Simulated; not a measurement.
Ac II, configuration [Rn] 7s2.

Method: scalar-relativistic Kohn-Sham, r2SCAN, spin-polarised, spherical densities, finite nucleus; meta-GGA in the generalised Kohn-Sham scheme; Fermi nuclear charge, rms radius 5.6697 fm; computed with a radial shooting solver on a logarithmic mesh with Libxc functionals.

Energy parts (eV):
part                       energy
total                  -699178.95
kinetic                 810811.71
electron-nucleus      -1759396.21
Hartree                 261513.80
exchange-correlation    -12108.25

Orbitals (lengths in bohr, moments of r in powers of bohr; <r^-3> diverges for s and p1/2):
[
 {"orbital": "1s", "occ.": "2", "eigenvalue (eV)": "-107121.0", "<r>": "0.01433", "<r^-3>": "-"},
 {"orbital": "2s", "occ.": "2", "eigenvalue (eV)": "-19817.13", "<r>": "0.06020", "<r^-3>": "-"},
 {"orbital": "2p", "occ.": "6", "eigenvalue (eV)": "-16648.40", "<r>": "0.05562", "<r^-3>": "41320"},
 {"orbital": "3s", "occ.": "2", "eigenvalue (eV)": "-4961.488", "<r>": "0.1552", "<r^-3>": "-"},
 {"orbital": "3p", "occ.": "6", "eigenvalue (eV)": "-4070.630", "<r>": "0.1587", "<r^-3>": "9917"},
 {"orbital": "3d", "occ.": "10", "eigenvalue (eV)": "-3254.301", "<r>": "0.1443", "<r^-3>": "1131"},
 {"orbital": "4s", "occ.": "2", "eigenvalue (eV)": "-1246.666", "<r>": "0.3376", "<r^-3>": "-"},
 {"orbital": "4p", "occ.": "6", "eigenvalue (eV)": "-954.1587", "<r>": "0.3621", "<r^-3>": "2555"},
 {"orbital": "4d", "occ.": "10", "eigenvalue (eV)": "-644.0898", "<r>": "0.3772", "<r^-3>": "263.8"},
 {"orbital": "4f", "occ.": "14", "eigenvalue (eV)": "-311.0764", "<r>": "0.3789", "<r^-3>": "57.58"},
 {"orbital": "5s", "occ.": "2", "eigenvalue (eV)": "-274.1091", "<r>": "0.7161", "<r^-3>": "-"},
 {"orbital": "5p", "occ.": "6", "eigenvalue (eV)": "-185.9891", "<r>": "0.8054", "<r^-3>": "566.3"},
 {"orbital": "5d", "occ.": "10", "eigenvalue (eV)": "-89.0027", "<r>": "0.9609", "<r^-3>": "46.47"},
 {"orbital": "6s", "occ.": "2", "eigenvalue (eV)": "-48.7308", "<r>": "1.604", "<r^-3>": "-"},
 {"orbital": "6p", "occ.": "6", "eigenvalue (eV)": "-27.7237", "<r>": "1.958", "<r^-3>": "90.38"},
 {"orbital": "7s", "occ.": "2", "eigenvalue (eV)": "-9.2726", "<r>": "3.984", "<r^-3>": "-"}
]

The highest occupied level is 7s at -9.273 eV. Summed over all electrons, <r^2> = 88.66 bohr^2, which gives a Langevin (diamagnetic) susceptibility term of -70.2 x 10^-6 cm^3/mol.

Run time: the calculation behind this took 0.26 s on one thread (processor not recorded).
